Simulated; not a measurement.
Series InMe2X: binding per atom (eV) at several levels, gas phase, relaxed structures. Core potentials for I, In, Te in the def2 sets, no spin–orbit coupling. Binding counts from free atoms in the multiplicity of their measured ground term, without zero-point energy. A dash marks a value that wasn't run or was left out as unsound. The structures are stationary points that may keep the symmetry of their start.

| species | state | geometry | PBE-D4/def2-SVP | PBE-D4/def2-TZVP | r2SCAN-D4/def2-TZVP | PBE0-D4/def2-SVP | PBE0-D4/def2-TZVP | HSE06-D4/def2-TZVP |
| --- | --- | --- | --- | --- | --- | --- | --- | --- |
| InMe2H (C2H7In) | singlet | r2SCAN-D4/def2-SVP | 3.37 | 3.37 | 3.35 | 3.35 | 3.35 | – |
| InMe2Br (C2H6BrIn) | singlet | r2SCAN-D4/def2-SVP | 3.47 | 3.47 | 3.45 | 3.44 | 3.44 | 3.44 |
| InMe2F (C2H6FIn) | singlet | B3LYP-D4/def2-SVP | 3.60 | 3.61 | 3.57 | 3.55 | 3.55 | – |
| InMe2I (C2H6IIn) | singlet | PBE0-D4/def2-SVP | 3.42 | 3.42 | 3.39 | 3.39 | 3.39 | 3.39 |
| InMe2Cl (C2H6ClIn) | singlet | PBE0-D4/def2-SVP | 3.51 | 3.51 | 3.49 | 3.48 | 3.48 | 3.48 |
| InMe2(OH) (C2H7InO) | singlet | PBE-D4/def2-SVP | 3.59 | 3.60 | 3.55 | 3.53 | 3.53 | 3.54 |
| InMe2(PH2) (C2H8InP) | singlet | PBE0-D4/def2-SVP | 3.33 | 3.34 | 3.31 | 3.30 | 3.31 | 3.31 |
| InMe2(NH2) (C2H8InN) | singlet | r2SCAN-D4/def2-SVP | 3.51 | 3.52 | 3.46 | 3.46 | 3.47 | 3.47 |
| InMe2(TeMe) (C3H9InTe) | singlet | PBE-D4/def2-SVP | 3.55 | 3.54 | 3.50 | 3.51 | 3.50 | 3.51 |
| InMe2Ph (C8H11In) | singlet | PBE-D4/def2-SVP | 4.55 | 4.51 | 4.41 | 4.49 | 4.44 | – |
| InMe2(OiPr) (C5H13InO) | singlet | PBE-D4/def2-SVP | 3.94 | 3.92 | 3.86 | 3.89 | 3.86 | 3.86 |

Cost: 136 timed runs behind this (inputs of 10 to 20 atoms) took 0.6 s to 7 min of wall time each (median 6.3 s), on 2 to 4 threads of various AMD EPYC, Arm Neoverse and Intel Xeon processors. Among them: PBE-D4/def2-SVP single point (12 runs, 10 to 20 atoms), 0.6 to 4.1 s each; PBE-D4/def2-SVP relaxation (4 runs, 11 to 20 atoms), 7 to 44 s each. Each time covers all that its run computed. The hosts were shared, so the times are rough. The program was a development build.
